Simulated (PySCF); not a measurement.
# Core levels of `[Br][Sb]([Br])[Br]`, Br3Sb

Geometry:
| atom | x (Å) | y (Å) | z (Å) |
| --- | --- | --- | --- |
| Sb1 | 0.086 | -0.029 | 0.906 |
| Br2 | 2.192 | 0.028 | -0.478 |
| Br3 | -1.122 | 1.859 | -0.229 |
| Br4 | -1.072 | -1.948 | -0.229 |

Method: core levels at PBE0/pcJ-1 (dyall-v2z on Br, dyall-v2z on Sb), no solvent, finite nuclei, PBE0-D3(BJ)/def2-SVP geometry; PySCF 2.14.0.

Spinor energies are not binding energies: they lack relaxation and carry the functional's self-interaction error, while the splittings of deep shells compare well with spectra.

(1) List the spinor energies −ε of Sb1 between 25 eV and 9 keV with their spin–orbit splittings (two-component X2C with spin–orbit coupling (screened-nuclear two-electron part)).

(2) List the spinor energies −ε of Br2 between 25 eV and 9 keV with their spin–orbit splittings (two-component X2C with spin–orbit coupling (screened-nuclear two-electron part)).

(3) What binding energies does ΔSCF with one localised hole give?

Answers

(1) 
```tsv
shell	−ε (eV)	splitting (eV)
2s	4643.8	
2p1/2	4341.2	251.36
2p3/2	4089.9	
3s	922.7	
3p1/2	798.9	46.89
3p3/2	752.0	
3d3/2	534.0	9.60
3d5/2	524.4	
4s	157.94	
4p1/2	115.51	8.70
4p3/2	106.80	
4d3/2	39.32	1.28
4d5/2	38.04
```

(2) 
```csv
shell,−ε (eV),splitting (eV)
2s,1754.2,
2p1/2,1577.9,47.35
2p3/2,1530.5,
3s,247.25,
3p1/2,185.54,6.94
3p3/2,178.60,
3d3/2,71.61,1.09
3d5/2,70.53,
```

(3) 
| atom | line | binding energy (eV) | −ε less binding energy (eV) | partner line (eV) |
| --- | --- | --- | --- | --- |
| Sb1 | 3d5/2 | 535.25 | -10.89 | 3d3/2 544.85 |

−ε falls short of the binding energy where the functional's self-interaction lifts the orbital by more than relaxation lowers the ion. The partner line adds the orbital splitting. Absolute values are off by a few eV, shifts between compounds are better.

The PySCF run behind this (4 atoms in its input) took 6.6 min on one thread of Arm Neoverse V2, with a peak memory of 1.7 GiB. The host was shared with other jobs.
